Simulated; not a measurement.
Reaction (ligand exchange at a Ge–C bond): `B[CH2][GeH2][NH2]` + `OBF` → `[NH2][GeH2][O]BF` + `BC`

Isolated molecules relaxed with PBE0-D4/def2-TZVP; ΔE leaves out vibrations. CBS: MP2 limit from def2 TZ/QZ plus the TZ coupled-cluster correction, frozen cores. This one scheme is used for every species. DFT in def2-TZVPP. For Ge outer-core shells are correlated without core-valence functions, which leaves a few kJ/mol of doubt a bond. Scalar relativity is left out up to krypton. Each species was taken in one conformer, which may not be the lowest.

```csv
level,ΔE (kcal/mol)
r2SCAN,-9.5
MP2/def2-QZVPP,-8.6
```

(1) What does CCSD(T)/CBS give? (Best estimate.)

Largest T1 diagnostic among the species: 0.013.

## Answers

(1) The program gave: -8.7 kcal/mol. The listed levels differ from it by -0.8, 0.1 kcal/mol.

The D4 term adds +0.9 kcal/mol with B3LYP and +0.5 kcal/mol with PBE0; it sums over pairs of atoms, weighted by their polarisabilities, and B3LYP, whose exchange is more repulsive, gets the larger term. In def2-TZVPP, CCSD(T) changes the Hartree–Fock value by +6.6 kcal/mol (the triples alone add +0.8 kcal/mol) and MP2 changes it by +7.0 kcal/mol.

B3LYP here is the variant with VWN-RPA as its local correlation; programs differ in this.

CCSD(T)/CBS has its own doubt, a few kJ/mol and more with outer-core shells, so smaller differences from it don't rank the levels.

Wall times of runs on species here (5 to 12 atoms): PBE0-D4/def2-TZVPP single point (4 runs), 1.3 to 3.2 s each; CCSD(T)/def2-TZVPP single point (4 runs), 7 s to 3.4 min each. They ran on 2 to 4 threads of Arm Neoverse V1 or Arm Neoverse V2 (where recorded). Some hosts were shared with other jobs. The program was a development build.
